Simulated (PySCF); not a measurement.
Al2Br4Cl2, charge +2, singlet, geometry from GFN2-xTB of the parent state (such geometries of metal compounds can be far from the true shape) (a state made from the parent by changing its charge); DF-PBE0/3-21G in PySCF.

The PySCF input:
```python
from pyscf import gto, scf, dft

mol = gto.M(
    atom='''
Al    1.575955    0.005173    0.008048
Al   -1.575955   -0.005173   -0.008048
Cl   -0.005018    1.560101   -0.020192
Br    2.609330   -0.000764    2.001339
Br    2.629573    0.017962   -1.974586
Cl    0.005018   -1.560101    0.020192
Br   -2.629798    0.052145    1.973678
Br   -2.609105   -0.069343   -2.000432
''',
    basis='3-21g',
    charge=2,
    spin=0,
    verbose=4,
)

mf = dft.RKS(mol)
mf.xc = 'pbe0'
mf = mf.density_fit(auxbasis='def2-universal-jkfit')
mf.kernel()
```

Write the output that PySCF gives for this input, abridged.


```
PySCF version 2.14.0

[INPUT] verbose = 4
[INPUT] num. atoms = 8
[INPUT] num. electrons = 198
[INPUT] charge = 2
[INPUT] spin (= nelec alpha-beta = 2S) = 0
[INPUT] symmetry False subgroup None
[INPUT] Mole.unit = angstrom
[INPUT] Symbol           X                Y                Z      unit          X                Y                Z       unit  Magmom
[INPUT]  1 Al     1.575955000000   0.005173000000   0.008048000000 AA    2.978123334639   0.009775553242   0.015208515850 Bohr   0.0
[INPUT]  2 Al    -1.575955000000  -0.005173000000  -0.008048000000 AA   -2.978123334639  -0.009775553242  -0.015208515850 Bohr   0.0
[INPUT]  3 Cl    -0.005018000000   1.560101000000  -0.020192000000 AA   -0.009482645693   2.948163616660  -0.038157349907 Bohr   0.0
[INPUT]  4 Br     2.609330000000  -0.000764000000   2.001339000000 AA    4.930919068611  -0.001443750759   3.781982592411 Bohr   0.0
[INPUT]  5 Br     2.629573000000   0.017962000000  -1.974586000000 AA    4.969172794551   0.033943260649  -3.731426749400 Bohr   0.0
[INPUT]  6 Cl     0.005018000000  -1.560101000000   0.020192000000 AA    0.009482645693  -2.948163616660   0.038157349907 Bohr   0.0
[INPUT]  7 Br    -2.629798000000   0.052145000000   1.973678000000 AA   -4.969597982929   0.098539768765   3.729710878079 Bohr   0.0
[INPUT]  8 Br    -2.609105000000  -0.069343000000  -2.000432000000 AA   -4.930493880233  -0.131039278656  -3.780268610816 Bohr   0.0

nuclear repulsion = 2387.43134337834
number of shells = 68
number of NR pGTOs = 324
number of NR cGTOs = 140
basis = 3-21g
ecp = {}

******** <class 'pyscf.df.df_jk.DFRKS'> ********
method = DFRKS
initial guess = minao
damping factor = 0
level_shift factor = 0
DIIS = <class 'pyscf.scf.diis.CDIIS'>
diis_start_cycle = 1
diis_space = 8
diis_damp = 0
SCF conv_tol = 1e-09
SCF conv_tol_grad = None
SCF max_cycles = 50
direct_scf = False
XC library pyscf.dft.libxc version 7.1.2
    S. Lehtola, C. Steigemann, M. J. T. Oliveira, and M. A. L. Marques,  SoftwareX 7, 1–5 (2018)
XC functionals = pbe0
    C. Adamo and V. Barone,  J. Chem. Phys. 110, 6158 (1999)
    M. Ernzerhof and G. E. Scuseria,  J. Chem. Phys. 110, 5029 (1999)
radial grids:
    Treutler-Ahlrichs [JCP 102, 346 (1995); DOI:10.1063/1.469408] (M4) radial grids

becke partition: Becke, JCP 88, 2547 (1988); DOI:10.1063/1.454033
pruning grids: <function nwchem_prune>
grids dens level: 3
symmetrized grids: False
atomic radii adjust function: <function treutler_atomic_radii_adjust>
small_rho_cutoff = 0
Set gradient conv threshold to 3.16228e-05
Initial guess from minao.
tot grids = 157816
******** <class 'pyscf.df.df.DF'> ********
auxbasis = def2-universal-jkfit
init E= -11633.4085939945
  HOMO = -0.407910373898153  LUMO = -0.406537436927231  gap/eV = 0.03736
cycle= 1 E= -11642.86383824  delta_E= -9.46  |g|= 0.483  |ddm|= 3.28
  HOMO = -0.646010647127927  LUMO = -0.623316625625941  gap/eV = 0.61754
cycle= 2 E= -11642.854586666  delta_E= 0.00925  |g|= 0.551  |ddm|= 2.29
  HOMO = -0.653291205348707  LUMO = -0.627533487575827  gap/eV = 0.70090
cycle= 3 E= -11642.9812483707  delta_E= -0.127  |g|= 0.0661  |ddm|= 1.22
  HOMO = -0.643748403408366  LUMO = -0.619041749109556  gap/eV = 0.67230
cycle= 4 E= -11642.9826732612  delta_E= -0.00142  |g|= 0.0267  |ddm|= 0.153
  HOMO = -0.64324878196363  LUMO = -0.618267494412544  gap/eV = 0.67978
cycle= 5 E= -11642.9827820901  delta_E= -0.000109  |g|= 0.0132  |ddm|= 0.0515
  HOMO = -0.643549872688401  LUMO = -0.618455406843773  gap/eV = 0.68286
cycle= 6 E= -11642.9809557843  delta_E= 0.00183  |g|= 0.0539  |ddm|= 0.152
  HOMO = -0.643746177971607  LUMO = -0.61882492363069  gap/eV = 0.67814
cycle= 7 E= -11642.9828970454  delta_E= -0.00194  |g|= 0.00101  |ddm|= 0.124
  HOMO = -0.643780579680376  LUMO = -0.618843477128636  gap/eV = 0.67857
cycle= 8 E= -11642.9828967853  delta_E= 2.6e-07  |g|= 0.00155  |ddm|= 0.0064
  HOMO = -0.643784054227787  LUMO = -0.618846391231076  gap/eV = 0.67859
cycle= 9 E= -11642.982898144  delta_E= -1.36e-06  |g|= 0.000235  |ddm|= 0.00374
  HOMO = -0.643787012531025  LUMO = -0.61885396207462  gap/eV = 0.67846
cycle= 10 E= -11642.9828980991  delta_E= 4.48e-08  |g|= 0.000493  |ddm|= 0.00212
  HOMO = -0.64378742540053  LUMO = -0.618855634753727  gap/eV = 0.67843
cycle= 11 E= -11642.9828982469  delta_E= -1.48e-07  |g|= 3.45e-05  |ddm|= 0.00126
  HOMO = -0.643788591960429  LUMO = -0.618857393488278  gap/eV = 0.67841
cycle= 12 E= -11642.9828982677  delta_E= -2.08e-08  |g|= 2.39e-05  |ddm|= 0.00103
  HOMO = -0.643788374733798  LUMO = -0.618857379146143  gap/eV = 0.67841
cycle= 13 E= -11642.9828982832  delta_E= -1.55e-08  |g|= 1.49e-05  |ddm|= 0.00112
  HOMO = -0.643787881084594  LUMO = -0.618856896683983  gap/eV = 0.67841
cycle= 14 E= -11642.9828982921  delta_E= -8.93e-09  |g|= 4.38e-06  |ddm|= 0.00145
  HOMO = -0.643788187207178  LUMO = -0.618857253637355  gap/eV = 0.67841
cycle= 15 E= -11642.9828982924  delta_E= -2.69e-10  |g|= 6.35e-06  |ddm|= 0.00027
  HOMO = -0.64378810930785  LUMO = -0.618857192620097  gap/eV = 0.67840
Extra cycle  E= -11642.9828982882  delta_E= 4.15e-09  |g|= 7.91e-05  |ddm|= 0.000195
converged SCF energy = -11642.9828982882
```
